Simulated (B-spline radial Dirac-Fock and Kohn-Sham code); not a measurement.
Auger decay of the 3d3/2 hole in Md³⁺

System: Md³⁺ in the configuration 1s2 2s2 2p6 3s2 3p6 3d10 4s2 4p6 4d10 4f14 5s2 5p6 5d10 5f10 6s2 6p6 7s2 (an excited configuration).

Input file task.json (cfg lists n, l and occupation; rrms is the nuclear radius in fm):

```json
{"items": [{
  "Z": 101,
  "q": 3,
  "cfg": [[1, 0, 2], [2, 0, 2], [2, 1, 6], [3, 0, 2], [3, 1, 6], [3, 2, 10], [4, 0, 2], [4, 1, 6], [4, 2, 10], [4, 3, 14], [5, 0, 2], [5, 1, 6], [5, 2, 10], [5, 3, 10], [6, 0, 2], [6, 1, 6], [7, 0, 2]],
  "A": 258,
  "rrms": 5.8921,
  "do": ["binding", "quiet", "decay"],
  "holes": ["K", "L1", "L2", "L3", "M1", "M2", "M3", "M4", "M5", "N1", "N2", "N3", "N4", "N5", "N6", "N7"]
}]}
```

Command: `python xray_run.py task.json out`

These are calculated numbers from a radial finite-basis atomic code; the model is a relativistic independent-particle model: LDA orbitals of the hole state, radiative multipoles to third order, Auger rates from the Coulomb interaction with a continuum orbital, Dirac-Fock energies. Kinetic energies are configuration averages from the vacuum level; the two-hole energies are estimated from single-hole states.

```tsv
transition	kinetic energy (eV)	width (meV)	share (%)
M4-M5O4	31.55	213	4.6
M4-M5O6	193.6	190	4.1
M4-N3N4	2253.2	199	4.3
M4-N4N4	2571.5	189	4.1
M4-N4N5	2641.6	364	7.9
M4-N4N6	3065.5	238	5.2
M4-N4N7	3080.8	276	6.0
M4-N5N6	3132.7	291	6.3
M4-N6N6	3553.2	290	6.3
M4-N6N7	3571.1	823	17.9
```

The listed channels hold 67 % of the non-radiative rate. Summed by principal shells, of 4.61 eV in all: MNN 69.7 %, MNO 18.1 %, MMO 9.9 %, MOO 1.2 %, MNP 0.7 %, MMP 0.2 %.
